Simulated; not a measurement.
Pa XCI, 1 electrons, occupied as 1s1. All-electron calculation, non-relativistic Kohn-Sham, PBE, spin-polarised, spherical densities, point nucleus; open shells are filled with parallel spins first (spin-orbit coupling, left out, can overturn this in heavy ions); relativity is left out, which matters for an element this heavy. Program: a radial shooting solver on a logarithmic mesh with Libxc functionals.

Normalised radial functions P(r) = r R(r), r in bohr:

r	1s up	2s up	2p up
0.001429	2.1782	0.7661	0.0306
0.001731	2.5676	0.9021	0.0444
0.002097	3.0090	1.0555	0.0641
0.002521	3.4800	1.2180	0.0908
0.003055	4.0167	1.4009	0.1301
0.003701	4.5887	1.5919	0.1855
0.004485	5.1772	1.7815	0.2628
0.005434	5.7537	1.9551	0.3695
0.006584	6.2785	2.0919	0.5148
0.007914	6.6862	2.1624	0.7002
0.009589	6.9557	2.1388	0.9525
0.01162	7.0064	1.9762	1.2752
0.01408	6.7869	1.6334	1.6742
0.01706	6.2703	1.0777	2.1467
0.0205	5.5085	0.3343	2.6524
0.02484	4.4973	-0.6360	3.1978
0.0301	3.3779	-1.7265	3.6984
0.03648	2.2931	-2.7971	4.0671
0.0442	1.3773	-3.6595	4.2076
0.05312	0.7353	-4.1122	4.0557
0.06437	0.3207	-4.0712	3.5765
0.07799	0.1126	-3.5132	2.8319
0.0945	0.0305	-2.6071	1.9682
0.1145	0.0060	-1.6278	1.1682
0.1376	0.0009	-0.8577	0.5925
0.1668	0.0001	-0.3478	0.2328
0.2021	0.0000	-0.1060	0.0693

1s up: eigenvalue -112087 eV, 0 radial nodes, <r> = 0.0165 bohr, 90 % of the charge inside 0.0293 bohr. 2s up (empty): eigenvalue -27813 eV, 1 radial node at r = 0.0220 bohr, <r> = 0.0661 bohr, 90 % of the charge inside 0.101 bohr. 2p up (empty): eigenvalue -27767 eV, 0 radial nodes, <r> = 0.0552 bohr, 90 % of the charge inside 0.0882 bohr.

Run time: the run behind this took 0.04 s (wall time) on one thread (processor not recorded).
